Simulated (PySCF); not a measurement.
## Computed properties of Al(F)3(SH2) (AlF₃H₂S), SMILES S.[F][Al]([F])[F] (of its parts, which are bonded in the computed structure), neutral, multiplicity 1

Al(F)3(SH2) (AlF3H2S), SMILES S.[F][Al]([F])[F] (of its parts, which are bonded in the computed structure), neutral, multiplicity 1. Geometry: B3LYP-D3(BJ)/def2-SVP. Other conformers were not sampled. All values are computed for the isolated molecule unless a solvent is named; none is compared with measurement here.

**Structure.** The optimised structure has Cs symmetry. All 15 harmonic modes at B3LYP-D3(BJ)/def2-SVP (PySCF) are real, so it is a minimum.

**Vibrations.** The strongest infrared lines (harmonic, unscaled, degenerate partners summed) lie at 333 cm⁻¹ (222 km/mol, Al 71 %, F 25 %), 946 cm⁻¹ (135 km/mol, Al 53 %, F 47 %), 933 cm⁻¹ (133 km/mol, Al 52 %, F 47 %). The softest mode is at 75 cm⁻¹ and the zero-point energy is 16.2 kcal/mol.

**Electronic structure.** r2SCAN/def2-TZVP (PySCF) places the frontier levels at -8.83 and -1.87 eV, a gap of 6.96 eV, and gives a dipole moment of 4.67 D and a mean polarisability of 39.6 bohr³.

**Excitations.** TDDFT-M06-2X/def2-SVPD (PySCF) has S1 at 7.07 eV (175 nm, f = 0.000, dark); the most intense of the 10 singlets computed lies at 9.39 eV (f = 0.43). T1 (TDA) is at 6.72 eV. No vertical singlet excitation falls in the visible range (under 3.1 eV).

**NMR.** GIAO shifts at PBE0/pcSseg-1 (PySCF) (non-relativistic, atoms alike by connectivity averaged): ¹H at 3.2 ppm against TMS; ¹⁹F at -189.1 ppm against CFCl3.
